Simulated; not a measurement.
Reactions of C$_{5}$H$_{12}$O (`CCCOCC`).

Program: an electronic-structure code. Geometries: PBE0-D4/def2-TZVP. ΔE: electronic, gas phase. CCSD(T)/CBS adds triple-zeta CCSD(T) − MP2 to the extrapolated MP2 energy (def2 sets, frozen cores). This one scheme is used for every species, atoms too. Open shells (•) are unrestricted, without spin–orbit coupling. Spin–orbit coupling would lower the free atoms: a little for C, O. For Br, Ga outer-core shells are correlated without core-valence functions, so the limit isn't a true one: a few kJ/mol of doubt a bond, and 10 to 20 or more in all where bonds break to atoms. Scalar relativity is left out up to krypton. One conformer a species, not always the lowest.

**Question.** Order these by ΔE at CCSD(T)/CBS, lowest first. (An estimate is asked.)
A. `CCCOCC` + `[CH3][GaH][NH2]` → `C[NH][GaH][CH3]` + `CCOCC`
B. `CCCOCC` + H₂ → `CCCOC` + CH₄
C. `CCCOCC` + CH₃NH₂ → `CCCNC` + `CCO`
D. `CCCOCC` → `CC(C)CCO`
E. `CCCOCC` → `CCCOC` + `[CH2]` (triplet)
F. `CCCOCC` → 5 C• + 12 H• + O•
G. `CCCOCC` + `[OH][Ga]([OH])[Br]` → `C[O][Ga]([OH])[Br]` + `CCCOC`
H. `CCCOCC` → `CCOCC` + `[CH2]` (triplet)

**Answer.** B (-59.6 kJ/mol), D (-36.8 kJ/mol), C (-9.1 kJ/mol), A (+41.3 kJ/mol), G (+68.4 kJ/mol), H (+435.4 kJ/mol), E (+443.6 kJ/mol), F (+7055.3 kJ/mol).

Largest T1 diagnostic: 0.013, for `C[NH][GaH][CH3]`.

Wall-clock times of runs on species here: PBE0-D4/def2-TZVP vibrational analysis (12 runs), 0.15 s to 9.2 min each. They ran on 2 to 4 threads of various AMD EPYC, Arm Neoverse and Intel Xeon processors (where recorded), plus one NVIDIA H100 GPU for one of the runs. Some shared hosts and GPUs; development build.
